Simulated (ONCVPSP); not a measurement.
**Plane-wave convergence, ONCV potential for gold**

- Element: Au
- Generator: ONCVPSP 4.0.1
- Type: optimised norm-conserving Vanderbilt (ONCV)
- Functional: PBE
- Relativity: scalar-relativistic
- Frozen core: [Kr] 4d10 4f14
- Valence charge: 19
- Reference configuration: 5s2 5p6 5d8 (charge +3)
- Partial waves: 5s: rc 1.60 bohr, ncon 4, nbas 7, qcut 8.4 1/bohr, 2 projectors, debl 1.7 Ha; 5p: rc 1.70 bohr, ncon 3, nbas 7, qcut 6.9 1/bohr, 2 projectors, debl 3.5 Ha; 5d: rc 1.60 bohr, ncon 4, nbas 9, qcut 9.6 1/bohr, 2 projectors, debl 4.15 Ha
- Local potential: polynomial inside 1.50 bohr (lpopt 2, dvloc0 0 Ha)
- Core correction: Teter function fitted to the true core (icmod 2), fcfact 0.4

In the s channel the program set the typed energies aside and used -5.316, 0.050 Ha. In the p channel the program set the typed energies aside and used -3.516, 0.050 Ha.

Question: For each optimised wave give the share of its norm inside rc, the residual kinetic energy above qcut (Ha) and the cutoffs (Ha) for errors of 10, 1, 0.1 and 0.01 mHa per electron.

Answer:

```json
{"wave": "5s", "norm inside rc": "0.975", "residual KE": "8.5e-07", "10 mHa": "18.6", "1 mHa": "24.3", "0.1 mHa": "28.4", "0.01 mHa": "31.8"}
{"wave": "s projector 2", "norm inside rc": "0.036", "residual KE": "2.0e-06", "10 mHa": "13.6", "1 mHa": "22.3", "0.1 mHa": "28.1", "0.01 mHa": "32.5"}
{"wave": "5p", "norm inside rc": "0.947", "residual KE": "8.0e-07", "10 mHa": "12.7", "1 mHa": "15.7", "0.1 mHa": "18.4", "0.01 mHa": "20.6"}
{"wave": "p projector 2", "norm inside rc": "0.046", "residual KE": "6.0e-06", "10 mHa": "9.7", "1 mHa": "13.1", "0.1 mHa": "15.7", "0.01 mHa": "19.5"}
{"wave": "5d", "norm inside rc": "0.675", "residual KE": "3.1e-08", "10 mHa": "16.6", "1 mHa": "21.3", "0.1 mHa": "24.9", "0.01 mHa": "28.0"}
{"wave": "d projector 2", "norm inside rc": "0.039", "residual KE": "2.6e-07", "10 mHa": "15.6", "1 mHa": "20.6", "0.1 mHa": "24.5", "0.01 mHa": "31.7"}
```

The occupied waves need 24 Ha and 28 Ha for 1 and 0.1 mHa.

The ONCVPSP run behind this took 5.1 s of wall time on one thread (processor not recorded).
